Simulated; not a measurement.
Results of a calculation; reference values are marked as such.
Q: Species: Cm2+. Configuration: [Rn] 5f8. Code: a radial shooting solver on a logarithmic mesh with Libxc functionals. Model: scalar-relativistic Kohn-Sham, r2SCAN, spin-polarised, spherical densities, finite nucleus; open shells are filled with parallel spins first (spin-orbit coupling, left out, can overturn this in heavy ions); meta-GGA in the generalised Kohn-Sham scheme; Fermi nuclear charge, rms radius 5.8153 fm. Some entries of the table are withheld. Estimate them.

orbital  occ.  eigenvalue (hartree)  r(max) (bohr)  <r^2> (bohr^2)
1s down     1             -4735.221       0.007508       0.0002317
1s up       1             -4735.220       0.007508       0.0002317
2s down     1             -901.8795        0.04517        0.003440
2s up       1             -901.8792        0.04517        0.003440
2p up       3             -737.9634        0.03908        0.003149
2p down     3             -737.9634        0.03908        0.003149
3s up       1             -231.7498         0.1282         0.02202
3s down     1             -231.7140         0.1281         0.02202
3p up       3             -186.5592         0.1320         0.02403
3p down     3             -186.5216         0.1320         0.02403
3d up       5             -149.7138         0.1083         0.02011
3d down     5             -149.6853         0.1082         0.02011
4s up       1             -61.16291         0.2848          0.1006
4s down     1             -61.14639         0.2849          0.1007
4p up       3             -46.37572         0.3062          0.1186
4p down     3             -46.36545         0.3063          0.1187
4d up       5             -32.28684         0.3090          0.1289
4d down     5             -32.27386         0.3090          0.1289
4f up       7             -17.71218         0.2668          0.1251
4f down     7             -17.68310         0.2669          0.1250
5s up       1             -14.24669         0.5874          0.4247
5s down     1             -14.14655         0.5859          0.4217
5p up       3              -9.62218         0.6539          0.5423
5p down     3              -9.48110         0.6517          0.5380
5d up       5              -4.92064         0.7329          0.7424
5d down     5              -4.74693         0.7300          0.7382
6s up       1                   (1)          1.241             (2)
6s down     1                   (3)          1.250             (4)
6p up       3              -1.42718          1.493           3.180
6p down     3              -1.33183          1.513           3.337
5f up       7              -0.66988         0.9239             (5)
5f down     1              -0.50540         0.9253             (6)

A: 
(1) 6s up eigenvalue (hartree): -2.53476
(2) 6s up <r^2> (bohr^2): 2.056
(3) 6s down eigenvalue (hartree): -2.39125
(4) 6s down <r^2> (bohr^2): 2.130
(5) 5f up <r^2> (bohr^2): 1.903
(6) 5f down <r^2> (bohr^2): 2.185

Timing: the calculation behind this took 0.3 s of wall time on one thread (processor not recorded).
